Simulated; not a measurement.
The numbers below are computed, except where a source is named.
Species: Pu. Configuration: [Rn] 5f6 6d2 (not the ground configuration). Code: a radial shooting solver on a logarithmic mesh with Libxc functionals. Model: scalar-relativistic Kohn-Sham, PBE, spin-polarised, spherical densities, finite nucleus; open shells are filled with parallel spins first (spin-orbit coupling, left out, can overturn this in heavy ions); Fermi nuclear charge, rms radius 5.8948 fm.

Normalised radial functions P(r) = r R(r), r in bohr:

| r | 5d down | 6s up | 6p up |
|---|---|---|---|
| 0.0005334 | 0.0000 | 0.0475 | 0.0008 |
| 0.000626 | 0.0000 | 0.0528 | 0.0011 |
| 0.0007405 | 0.0000 | 0.0590 | 0.0014 |
| 0.000869 | 0.0000 | 0.0653 | 0.0018 |
| 0.00102 | 0.0000 | 0.0721 | 0.0024 |
| 0.001197 | 0.0000 | 0.0794 | 0.0031 |
| 0.001416 | 0.0001 | 0.0874 | 0.0040 |
| 0.001661 | 0.0001 | 0.0953 | 0.0051 |
| 0.001949 | 0.0002 | 0.1032 | 0.0066 |
| 0.002288 | 0.0003 | 0.1111 | 0.0085 |
| 0.002706 | 0.0004 | 0.1189 | 0.0110 |
| 0.003176 | 0.0006 | 0.1254 | 0.0141 |
| 0.003727 | 0.0009 | 0.1306 | 0.0180 |
| 0.004373 | 0.0014 | 0.1338 | 0.0230 |
| 0.005173 | 0.0022 | 0.1341 | 0.0295 |
| 0.006071 | 0.0034 | 0.1305 | 0.0372 |
| 0.007124 | 0.0051 | 0.1222 | 0.0465 |
| 0.008361 | 0.0077 | 0.1081 | 0.0578 |
| 0.00989 | 0.0117 | 0.0861 | 0.0717 |
| 0.01161 | 0.0175 | 0.0575 | 0.0869 |
| 0.01362 | 0.0258 | 0.0214 | 0.1037 |
| 0.01598 | 0.0378 | -0.0212 | 0.1213 |
| 0.01891 | 0.0557 | -0.0709 | 0.1391 |
| 0.02219 | 0.0796 | -0.1188 | 0.1533 |
| 0.02604 | 0.1117 | -0.1615 | 0.1618 |
| 0.03056 | 0.1538 | -0.1915 | 0.1611 |
| 0.03614 | 0.2098 | -0.1998 | 0.1459 |
| 0.04242 | 0.2737 | -0.1772 | 0.1139 |
| 0.04978 | 0.3447 | -0.1202 | 0.0631 |
| 0.05841 | 0.4158 | -0.0303 | -0.0048 |
| 0.0691 | 0.4772 | 0.0864 | -0.0870 |
| 0.08109 | 0.5050 | 0.1950 | -0.1614 |
| 0.09516 | 0.4822 | 0.2684 | -0.2128 |
| 0.1117 | 0.3897 | 0.2739 | -0.2204 |
| 0.1321 | 0.2073 | 0.1847 | -0.1647 |
| 0.155 | -0.0376 | 0.0177 | -0.0514 |
| 0.1819 | -0.3151 | -0.1838 | 0.0977 |
| 0.2135 | -0.5629 | -0.3450 | 0.2373 |
| 0.2525 | -0.7084 | -0.3850 | 0.3126 |
| 0.2963 | -0.6697 | -0.2554 | 0.2712 |
| 0.3478 | -0.4319 | 0.0122 | 0.1126 |
| 0.4081 | -0.0275 | 0.3202 | -0.1199 |
| 0.4828 | 0.4795 | 0.5400 | -0.3516 |
| 0.5665 | 0.9171 | 0.5356 | -0.4633 |
| 0.6648 | 1.2012 | 0.2926 | -0.4053 |
| 0.7802 | 1.2754 | -0.1180 | -0.1772 |
| 0.9229 | 1.1443 | -0.5767 | 0.1753 |
| 1.083 | 0.8952 | -0.8950 | 0.5154 |
| 1.271 | 0.6148 | -1.0183 | 0.7672 |
| 1.492 | 0.3708 | -0.9502 | 0.8799 |
| 1.764 | 0.1883 | -0.7438 | 0.8474 |
| 2.07 | 0.0848 | -0.5070 | 0.7124 |
| 2.43 | 0.0324 | -0.2991 | 0.5310 |
| 2.851 | 0.0103 | -0.1519 | 0.3522 |
| 3.373 | 0.0025 | -0.0627 | 0.2014 |
| 3.958 | 0.0005 | -0.0224 | 0.1037 |
| 4.645 | 0.0001 | -0.0065 | 0.0463 |
| 5.451 | 0.0000 | -0.0015 | 0.0176 |
| 6.448 | 0.0000 | -0.0002 | 0.0052 |
| 7.567 | 0.0000 | 0.0000 | 0.0013 |
| 8.88 | 0.0000 | 0.0000 | 0.0003 |
| 10.42 | 0.0000 | 0.0000 | 0.0000 |
| 12.33 | 0.0000 | 0.0000 | 0.0000 |
| 14.47 | 0.0000 | 0.0000 | 0.0000 |

5d down: eigenvalue -102.66 eV, 2 radial nodes at r = 0.152, 0.412 bohr, <r> = 0.841 bohr, 90 % of the charge inside 1.22 bohr. 6s up: eigenvalue -48.693 eV, 5 radial nodes at r = 0.0148, 0.0611, 0.157, 0.346, 0.748 bohr, <r> = 1.42 bohr, 90 % of the charge inside 2.02 bohr. 6p up: eigenvalue -22.148 eV, 4 radial nodes at r = 0.0578, 0.164, 0.377, 0.852 bohr, <r> = 1.78 bohr, 90 % of the charge inside 2.59 bohr.

The calculation behind this took 0.34 s of wall time on one thread of Arm Neoverse V2. The host was shared with other jobs, which can slow a run.
